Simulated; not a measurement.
C$_{2}$H$_{5}$BOS (`C=CSBO`), relaxed with RKS PBE0-D4/def2-TZVP in the Gaussian-basis code of the program from a PBE-D4/def2-SVP geometry. The force threshold is 0.005 eV/Å; the program also tests the step.

The species carries charge 0 and has multiplicity 1.

Start:

```xyz
10

C     1.498   -0.723    0.146
C     1.234    0.173   -0.824
S    -0.255    1.073   -1.188
B    -1.554    0.634   -0.008
O    -1.387   -0.261    1.009
H     2.503   -1.172    0.194
H     0.753   -1.027    0.893
H     2.015    0.447   -1.555
H    -2.606    1.218   -0.203
H    -2.200   -0.362    1.536
```

```
step  energy (eV)  largest force (eV/Å)  largest move (Å)
   1  -15708.2016                 0.617             0.000
   2  -15708.2460                 0.227             0.027
   3  -15708.2489                 0.099             0.015
   4  -15708.2499                 0.073             0.016
   5  -15708.2504                 0.026             0.004
   6  -15708.2504                 0.014             0.001
   7  -15708.2505                 0.004             0.002
```

End:

```xyz
10

C     1.487   -0.712    0.137
C     1.227    0.170   -0.819
S    -0.247    1.058   -1.176
B    -1.538    0.626   -0.005
O    -1.393   -0.259    1.009
H     2.475   -1.154    0.189
H     0.756   -1.013    0.873
H     1.999    0.439   -1.535
H    -2.571    1.204   -0.201
H    -2.195   -0.358    1.527
```

Run time 24 s (4 threads of an Arm Neoverse V1 on a shared host); peak host memory 0.46 GiB.
